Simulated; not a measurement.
Results of a calculation; reference values are marked as such.
All-electron atom: the polonium ion Po3+ in [Hg] 7p1 (not the ground configuration). Level of theory: Dirac Kohn-Sham, BLYP, spin-unpolarised, spherical densities, finite nucleus; open shells fill j = l - 1/2 first; Fermi nuclear charge, rms radius 5.5628 fm (a radial shooting solver on a logarithmic mesh with Libxc functionals).

X-ray form factor f0, the Fourier transform of the density (f0(0) = 81):

sin(theta)/lambda (1/angstrom)  f0 (electrons)
0.05                                    79.961
0.1                                     77.484
0.15                                    74.411
0.2                                     70.951
0.25                                    67.196
0.3                                     63.378
0.4                                     56.292
0.5                                     50.291
0.6                                     45.283
0.8                                     37.421
1                                       31.339
1.25                                    25.322
1.5                                     20.857
2                                       15.729

Cost: the run behind this took 0.18 s of wall time on one thread (processor not recorded).
